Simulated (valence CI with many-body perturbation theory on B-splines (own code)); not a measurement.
**Pu VI: M1 decay**

Method: configuration interaction combined with many-body perturbation theory (CI+MBPT): three valence electrons over a frozen Dirac-Fock core [Rn], a basis of 8 s, 8 p, 9 d, 9 f, 6 g, 3 h, 2 i functions for each j, with the one-electron correlation potential Σ1, the two-electron term Σ2, the three-electron term Σ3, Breit, model QED; the open f shell's mean field enters the energy denominators; selected CI, second order for the rest, scaled by the run's own slope (own B-spline code, finite nucleus).

With an open or low-lying f shell, different configurations can be misplaced against each other by up to about 5,000 cm⁻¹. No measured levels were compared; by estimate terms of the open shell hold to a few per cent of their energy, and close levels can change places. Core correlation moves these levels by up to 3400 cm⁻¹, and in measured spectra 5 to 20 % of such shifts remained as error; rates that hang on mixing are uncertain with them. The list stops below the first excitations out of the core. Only levels of the ground parity were solved; by the run's estimate the other parity begins above the list, which can be wrong where configurations are misplaced.

Lines 1 to 50 of 120 in falling wavelength, among levels below 105250 cm⁻¹, chosen from the decays that carry over 1 % of a level's rate. Wavelengths and rates use the calculated energies, so an error of 2000 cm⁻¹ moves a line at 4382 nm by 88 % and its rate by three times that or more. Weak lines are less certain than strong ones. Lines between different terms over intervals too small for the method are left out, as are lines whose strength nearly cancels.

Names give the largest LS component (configuration and term), which can be under half, so a name can repeat, a term be missing and a line seem to break the LS rules; names also repeat where a configuration has a term twice. Letters in brackets count levels of one name in rising energy.

```tsv
λ vac (nm)	Upper	Lower	Type	A (s⁻¹)	Branch %
4382	5f3 4G°_5/2	5f3 4F°_5/2	M1	9.77e-02	2.9
4112	5f3 4S°_3/2	5f3 4F°_5/2	M1	8.35e-02	1.8
4049	5f3 4F°_9/2	5f3 4G°_7/2	M1	1.50e-01	1.0
3949	5f3 4D°_5/2	5f3 2D°_3/2 [a]	M1	1.18e-01	1.0
3663	5f3 4F°_7/2	5f3 4F°_5/2	M1	1.86e-01	8.3
3268	5f3 4F°_7/2	5f3 2G°_9/2 [a]	M1	3.47e-01	15.5
3236	5f3 4G°_7/2	5f3 4F°_7/2	M1	1.20e-01	1.7
3144	5f3 4D°_3/2	5f3 4D°_5/2	M1	6.47e-01	3.5
2930	5f3 4G°_11/2	5f3 2H°_11/2 [b]	M1	3.29e-01	1.9
2826	5f3 4G°_7/2	5f3 4G°_5/2	M1	4.56e-01	6.4
2796	5f3 2H°_11/2 [b]	5f3 4G°_9/2	M1	3.88e-01	4.3
2435	5f3 2L°_15/2 [a]	5f3 2K°_13/2	M1	4.81e-01	2.4
2416	5f3 2P°_1/2	5f3 4D°_3/2	M1	1.76e+00	13.5
2359	5f3 2I°_13/2	5f3 4G°_11/2	M1	4.20e-01	3.3
2151	5f3 4D°_3/2	5f3 4D°_1/2	M1	3.60e-01	2.0
2055	5f3 2H°_9/2 [b]	5f3 2H°_9/2 [a]	M1	6.87e-01	2.1
2027	5f3 4F°_5/2	5f3 4F°_3/2	M1	2.42e+00	99.8
1928	5f3 4I°_15/2	5f3 4I°_13/2	M1	3.76e+00	100.0
1799	5f3 4F°_9/2	5f3 4F°_7/2	M1	1.45e+00	9.9
1721	5f3 2H°_11/2 [b]	5f3 2K°_13/2	M1	9.12e-02	1.0
1718	5f3 4G°_7/2	5f3 4F°_5/2	M1	5.17e+00	72.3
1627	5f3 4I°_13/2	5f3 4I°_11/2	M1	9.74e+00	100.0
1626	5f3 4G°_7/2	5f3 2G°_9/2 [a]	M1	3.20e-01	4.5
1624	5f3 4G°_9/2	5f3 4G°_7/2	M1	5.71e+00	27.2
1482	5f3 4D°_5/2	5f3 4G°_7/2	M1	6.79e-01	5.9
1431	5f3 4G°_11/2	5f3 4G°_9/2	M1	4.26e+00	24.5
1403	5f3 2D°_5/2 [a]	5f3 2D°_3/2 [a]	M1	2.57e+00	11.2
1397	5f3 2H°_9/2 [a]	5f3 2G°_7/2 [a]	M1	2.29e+00	8.5
1386	5f3 4G°_5/2	5f3 4F°_3/2	M1	3.28e+00	96.3
1362	5f3 2G°_9/2 [a]	5f3 4I°_11/2	M1	1.60e+00	9.6
1358	5f3 4S°_3/2	5f3 4F°_3/2	M1	4.60e+00	98.2
1354	5f3 4I°_11/2	5f3 4I°_9/2	M1	1.49e+01	100.0
1315	5f3 2D°_3/2 [a]	5f3 4S°_3/2	M1	7.40e+00	45.9
1307	5f3 2I°_13/2	5f3 2H°_11/2 [b]	M1	1.02e+00	8.1
1289	5f3 2D°_3/2 [a]	5f3 4G°_5/2	M1	3.29e-01	2.0
1204	5f3 2H°_9/2 [b]	5f3 2H°_11/2 [b]	M1	1.51e+00	4.5
1160	5f3 4F°_9/2	5f3 2G°_9/2 [a]	M1	8.19e+00	56.2
1154	5f3 4D°_1/2	5f3 4S°_3/2	M1	3.02e+00	24.9
1152	5f3 4D°_7/2	5f3 4D°_5/2	M1	8.71e+00	80.8
1138	5f3 2P°_1/2	5f3 4D°_1/2	M1	1.53e+00	11.8
1098	5f3 2D°_3/2 [b]	5f3 4D°_5/2	M1	1.64e+00	4.2
1098	5f3 2G°_7/2 [a]	5f3 4F°_7/2	M1	5.94e+00	26.0
1084	5f3 4G°_11/2	5f3 2K°_13/2	M1	2.75e-01	1.6
1081	5f3 4G°_9/2	5f3 4F°_7/2	M1	3.08e+00	14.6
1079	5f3 4D°_7/2	5f3 4G°_9/2	M1	2.52e-01	2.3
1069	5f3 2I°_13/2	5f3 2L°_15/2 [a]	M1	1.54e-01	1.2
1062	5f3 4D°_7/2	5f3 2G°_7/2 [a]	M1	2.68e-01	2.5
1047	5f3 2G°_7/2 [a]	5f3 4G°_5/2	M1	1.34e+01	58.8
1043	5f3 4G°_11/2	5f3 2H°_11/2 [a]	M1	8.47e+00	48.8
1040	5f3 2H°_9/2 [a]	5f3 2H°_11/2 [a]	M1	1.06e+00	3.9
```

Run time: the run behind this took 2.2 min (wall time) on one thread of Intel Xeon at 2.3 GHz. The host was shared, so the time is rough.
